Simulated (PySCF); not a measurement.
# Computed structure and properties of La(Cp)(CN)2

System: La(Cp)(CN)2 (singlet); start: template (Cs). Method: PySCF 2.14.0, RKS PBE0, La lcecp-1-SVP with ECP46, C def2-SVP, H def2-SVP, N def2-SVP; non-relativistic Hamiltonian with scalar-relativistic core potentials where named; density fitting; no spin-orbit coupling.

Input of the relaxation:

```python
mol = gto.M(atom='''
La     0.00000     0.00000    -0.17866
C      0.00000     1.21000     2.21264
C     -1.15080     0.37390     2.21264
C     -0.71120    -0.97890     2.21264
C      0.71120    -0.97890     2.21264
C      1.15080     0.37390     2.21264
H      0.00000     2.30000     2.26264
H     -2.18740     0.71070     2.26264
H     -1.35190    -1.86070     2.26264
H      1.35190    -1.86070     2.26264
H      2.18740     0.71070     2.26264
C      1.89860     0.00000    -1.87496
N      2.77100     0.00000    -2.65456
C     -1.89860     0.00000    -1.87496
N     -2.77100     0.00000    -2.65456''',
    basis={'La': 'lcecp-1-SVP', 'C': 'def2-SVP', 'H': 'def2-SVP', 'N': 'def2-SVP'},
    ecp={'La': 'lcecp-1-SVP'},
    charge=0, spin=0)
mf = dft.RKS(mol, xc='PBE0')
mf.grids.atom_grid = (50, 194)  # f atoms: unpruned, at least (60, 302)
mf = mf.density_fit()  # fitting sets: La AutoAux, C def2-universal-JKFIT, H def2-universal-JKFIT, N def2-universal-JKFIT
mf.conv_tol = 1e-08; mf.max_cycle = 55
mf.kernel(dm0)  # dm0: converged density of the start geometry
# quasi-Newton relaxation in Cartesian coordinates to a largest gradient under 0.00045 Eh/bohr, steps kept in the point group
```

Run from Python with OMP_NUM_THREADS=4; the lines above give its settings. Where DIIS fails, smearing, a level shift and second-order steps follow.
It took 3.8 min on 4 threads of AMD EPYC 9R45 96-Core Processor (Zen 5), on a shared host, from the converged density of the start.

Course of the relaxation:

```csv
step,energy above end (eV),largest force component within the symmetry (eV/Å)
0,0.4294,2.650
1,0.3317,1.996
2,0.2206,0.671
3,0.1828,0.654
4,0.1588,0.213
5,0.1387,0.298
6,0.1277,0.265
7,0.1155,0.150
33,0.0019,0.078
34,0.0013,0.220
35,0.0008,0.155
36,0.0002,0.052
37,0.0001,0.053
38,0.0000,0.015
```
(The steps between are left out.)

Relaxed geometry (Cs):

```xyz
15

La    0.0000    0.6530   -0.4396
C     0.0000    1.2611    2.2507
C    -1.1477    0.4505    2.0543
C    -0.7101   -0.8539    1.7249
C     0.7101   -0.8539    1.7249
C     1.1477    0.4505    2.0543
H     0.0000    2.3080    2.5617
H    -2.1879    0.7661    2.1470
H    -1.3563   -1.7083    1.5213
H     1.3563   -1.7083    1.5213
H     2.1879    0.7661    2.1470
C     2.1697   -0.2572   -1.3118
N     3.2211   -0.5082   -1.7528
C    -2.1697   -0.2572   -1.3118
N    -3.2211   -0.5082   -1.7528
```

| contact | Å |
| --- | --- |
| La1–C4 (Cp) | 2.731 |
| La1–C12 (CN) | 2.509 |
| La1–C14 (CN) | 2.509 |

On the finer grid (75, 302):

The HOMO is -7.77 eV, the LUMO is -2.65 eV and the dipole about the centre of mass is 7.10 D. The set of Mulliken populations of La1 outside the core potential is s 2.23, p 6.25, d 1.33, f 0.05 and the D3(BJ) dispersion energy (not in the energies) is -0.430 eV.

```
atom  Mulliken (e)  Löwdin (e)  spin (e)
 La1          1.14        0.68      0.00
  C2         -0.16       -0.08      0.00
  C3         -0.08       -0.05      0.00
  C4         -0.10       -0.05      0.00
  C5         -0.10       -0.05      0.00
  C6         -0.08       -0.05      0.00
  H7          0.07        0.06      0.00
  H8          0.08        0.06      0.00
  H9          0.09        0.07      0.00
 H10          0.09        0.07      0.00
 H11          0.08        0.06      0.00
 C12         -0.35       -0.29      0.00
 N13         -0.16       -0.07      0.00
 C14         -0.35       -0.29      0.00
 N15         -0.16       -0.07      0.00
```

The large-core potential holds the 4f shell empty.

On the grid (50, 194), as all that follows. Harmonic modes: a minimum within the noise of the softest modes; lowest 16 cm⁻¹ (negative: unstable), highest 3271 cm⁻¹, zero-point energy 2.653 eV.

Taking off one Cp (charge -1, singlet; the rest: singlet) in vacuum, both parts rigid, costs 9.96 eV; the small basis without counterpoise inflates it. Most of it is the attraction of opposite charges; other ways to part are cheaper, and one spin state was tried for the rest.

Rigid scan of Cp along the line from its metal, all other atoms held (where the atom bridges, its other bond changes as well):

```
distance to the ring centre (Å)  energy (eV)
                           2.18        0.851
                           2.28        0.337
                           2.38        0.075
                           2.48        0.000
                           2.58        0.059
                           2.68        0.214
                           2.88        0.695
                           3.18        1.584
                           3.58        2.719
                           4.08        3.828
```

Taking off one CN (charge -1, singlet; the rest: singlet) in vacuum, both parts rigid, costs 7.28 eV; the small basis without counterpoise inflates it. Most of it is the attraction of opposite charges; other ways to part are cheaper, and one spin state was tried for the rest.

Rigid scan of CN along the line from its metal, all other atoms held (where the atom bridges, its other bond changes as well):

```json
{"distance to C12 (Å)": "2.21", "energy (eV)": "0.545"}
{"distance to C12 (Å)": "2.31", "energy (eV)": "0.215"}
{"distance to C12 (Å)": "2.41", "energy (eV)": "0.048"}
{"distance to C12 (Å)": "2.51", "energy (eV)": "0.000"}
{"distance to C12 (Å)": "2.61", "energy (eV)": "0.038"}
{"distance to C12 (Å)": "2.71", "energy (eV)": "0.135"}
{"distance to C12 (Å)": "2.91", "energy (eV)": "0.440"}
{"distance to C12 (Å)": "3.21", "energy (eV)": "1.012"}
{"distance to C12 (Å)": "3.61", "energy (eV)": "1.768"}
{"distance to C12 (Å)": "4.11", "energy (eV)": "2.558"}
```

One start shape was tried, so this needn't be the lowest isomer.
